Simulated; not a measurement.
Species: Np42+. Configuration: [Kr] 4d10 4f5.

All-electron calculation, Dirac Kohn-Sham, PBE, spin-unpolarised, spherical densities, finite nucleus; open shells fill j = l - 1/2 first; Fermi nuclear charge, rms radius 5.7436 fm. Program: a radial shooting solver on a logarithmic mesh with Libxc functionals.

Energy parts (Ry):
part                        energy
total                  -55607.0786
kinetic                 68834.4031
electron-nucleus      -137285.2042
Hartree                 13677.5903
exchange-correlation     -833.8678

Orbitals (lengths in bohr, moments of r in powers of bohr):
orbital	occ.	eigenvalue (Ry)	<r>	<1/r>	small-component weight
1s1/2	2	-8854.853	0.01344	124.8	1.30e-01
2s1/2	2	-1764.127	0.05561	31.65	3.08e-02
2p1/2	2	-1708.072	0.04493	31.64	3.10e-02
2p3/2	4	-1411.129	0.05529	23.08	2.61e-02
3s1/2	2	-540.2491	0.1443	11.56	1.07e-02
3p1/2	2	-514.5798	0.1353	11.47	1.07e-02
3p3/2	4	-445.2769	0.1536	9.217	9.24e-03
3d3/2	4	-404.4597	0.1323	9.107	9.10e-03
3d5/2	6	-390.4504	0.1377	8.657	8.75e-03
4s1/2	2	-221.8976	0.3019	5.201	4.27e-03
4p1/2	2	-210.2540	0.2982	5.110	4.19e-03
4p3/2	4	-189.8086	0.3286	4.344	3.70e-03
4d3/2	4	-171.3793	0.3187	4.204	3.52e-03
4d5/2	6	-167.3841	0.3271	4.050	3.40e-03
4f5/2	5	-144.3748	0.3010	3.852	3.10e-03
4f7/2	0	-143.1989	0.3048	3.795	3.05e-03

The highest occupied level is 4f5/2 at -1964.3 eV. The electron density at the nucleus is 6.744e+06 e/bohr^3. The density falls to 0.001 e/bohr^3 at r = 0.95 bohr. Summed over all electrons, <r^2> = 3.058 bohr^2, which gives a Langevin (diamagnetic) susceptibility term of -2.42 x 10^-6 cm^3/mol. For comparison, the ionisation energy in NIST's Atomic Spectra Database is 1990 eV (theoretical). In exact Kohn-Sham theory the highest level is minus the ionisation energy; the functional's error, spin-orbit coupling or QED terms that a run lacks, the filling of open shells and the uncertainty of a tabulated value can all part the two.

Beside tabulated values, note that spin-unpolarised runs miss the spin-polarisation part of the exchange energy of open shells.

Cost: the calculation behind this took 0.12 s on one thread (processor not recorded).
